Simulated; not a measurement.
Reactions of C₂H₈SSi₂, SMILES `C=C[SiH2]S[SiH3]`.

Program: an electronic-structure code. Geometries: PBE0-D4/def2-TZVP. ΔE: electronic, gas phase. CCSD(T)/CBS adds triple-zeta CCSD(T) − MP2 to the extrapolated MP2 energy (def2 sets, frozen cores). This one scheme is used for every species. DFT in def2-TZVPP. For Ga, Ge outer-core shells are correlated without core-valence functions, which leaves a few kJ/mol of doubt a bond. Scalar relativity is left out up to krypton. Each species was taken in one conformer, which may not be the lowest.

```csv
reaction,CCSD/CBS(def2) (kcal/mol),r2SCAN-D4 (kcal/mol),HF/CBS(def2) (kcal/mol),PBE-D4 (kcal/mol),CCSD(T)/CBS(def2) (kcal/mol)
`C=C[SiH2]S[SiH3]` + `[AlH2][SH]` → `C=C[SiH2][S][AlH2]` + `[SiH3]S`,0.8,0.9,0.8,0.9,0.8
`C=C[SiH2]S[SiH3]` → `C=C[SiH2]S` + `[SiH2]`,70.3,76.7,65.7,72.6,71.8
`C=C[SiH2]S[SiH3]` + `N[SiH](Cl)Cl` → `C=C[SiH2]N[SiH](Cl)Cl` + `[SiH3]S`,1.8,3.0,0.7,4.1,2.1
`C=C[SiH2]S[SiH3]` + H–F → `F[SiH2]S[SiH3]` + `C=C`,-31.4,-31.6,-38.1,-28.3,-30.3
`C=C[SiH2]S[SiH3]` + `[CH3][Ge][OH]` → `[CH3][Ge][O][SiH3]` + `C=C[SiH2]S`,-9.2,-7.1,-15.0,-4.5,-8.2
`C=C[SiH2]S[SiH3]` + H₂S → `[SiH3]S[SiH2]S` + `C=C`,-12.6,-13.0,-12.4,-13.1,-12.6
`C=C[SiH2]S[SiH3]` → `SC1[SiH2]C[SiH2]1`,18.7,17.4,26.1,15.8,18.5
`C=C[SiH2]S[SiH3]` + `NCS` → `[SiH3]S[SiH2]S` + `C=CCN`,-17.3,-17.5,-17.2,-17.0,-17.2
`C=C[SiH2]S[SiH3]` + `NC(O)O` → `OC(O)N[SiH3]` + `C=C[SiH2]S`,5.7,6.8,2.7,7.9,6.3
`C=C[SiH2]S[SiH3]` + `N[SiH2][GaH2]` → `[SiH3]N[SiH2][GaH2]` + `C=C[SiH2]S`,-1.1,-0.6,0.3,0.4,-1.1
```

Largest T1 diagnostic: 0.014, for `[SiH2]`.

Wall-clock times of runs on species here (2 to 14 atoms): PBE-D4/def2-TZVPP single point (22 runs), 0.2 to 6 s each on 2 to 4 threads, plus one NVIDIA H100 GPU for one of the runs; PBE0-D4/def2-TZVP vibrational analysis (17 runs), 0.9 s to 8.5 min each on 2 to 4 threads. They ran on various AMD EPYC, Arm Neoverse and Intel Xeon processors (where recorded). Some hosts and some GPUs were shared, and the program was a development build.
